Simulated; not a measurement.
C₅H₁₁N₃Ti⁻, that is TiCp(NH2)3 with one electron more. Charge -1, multiplicity 2. Geometry B3LYP-D4/def2-SVP, that of the neutral singlet; atoms count from 1.

Cartesian coordinates in Å:
```
Ti -0.110 -0.518 -0.295
C -0.490 0.916 1.608
C -0.862 1.647 0.445
C 0.304 1.869 -0.323
C 1.399 1.271 0.360
C 0.910 0.702 1.561
H -1.170 0.569 2.386
H -1.873 1.956 0.185
H 0.352 2.367 -1.291
H 2.432 1.246 0.017
H 1.499 0.147 2.289
N 0.969 -0.766 -1.833
H 0.575 -1.209 -2.660
H 1.888 -0.389 -2.049
N -1.847 -0.814 -0.994
H -2.465 -0.145 -1.449
H -2.357 -1.668 -0.786
N 0.160 -2.083 0.740
H 0.620 -2.899 0.343
H 0.067 -2.200 1.746
```

The highest occupied level of the charge -1 doublet lies above zero (up to 2.73 eV). By energy differences it is unbound by 1.10 eV (vertical, against the charge 0 singlet, at PBE0-D4/def2-SVP) and held by the finite basis.

(1) Estimate the Mulliken populations from the PBE0/def2-SVP orbitals of the program.

(2) Where does the spin sit?

(3) And the Mayer bond orders between heavy atoms (over 0.3)?

Results:

(1) 
```
atom  charge (e)  spin (α − β)  d electrons
 Ti1        0.49          1.00         2.39
  C2       -0.08          0.01            –
  C3       -0.07         -0.01            –
  C4       -0.04          0.01            –
  C5       -0.09         -0.01            –
  C6       -0.04         -0.01            –
  H7       -0.02          0.00            –
  H8       -0.03          0.00            –
  H9       -0.02          0.00            –
 H10       -0.02          0.00            –
 H11       -0.03          0.00            –
 N12       -0.46          0.00            –
 H13        0.06          0.02            –
 H14        0.05          0.00            –
 N15       -0.47         -0.01            –
 H16        0.05          0.00            –
 H17        0.07          0.01            –
 N18       -0.45         -0.03            –
 H19        0.06          0.02            –
 H20        0.05          0.00            –
```
Mulliken values depend strongly on the basis.

(2) Summed by element: Ti 1.00, C 0.00, H 0.05, N -0.05, of 1 unpaired in all. Largest on single atoms: Ti1 1.00, N18 -0.03, H19 0.02.

(3) Ti1–N12 1.01 (1.90 Å); Ti1–N15 1.00 (1.90 Å); Ti1–N18 1.03 (1.90 Å); C2–C3 1.24 (1.42 Å); C2–C6 1.27 (1.42 Å); C3–C4 1.28 (1.41 Å); C4–C5 1.25 (1.42 Å); C5–C6 1.26 (1.42 Å).
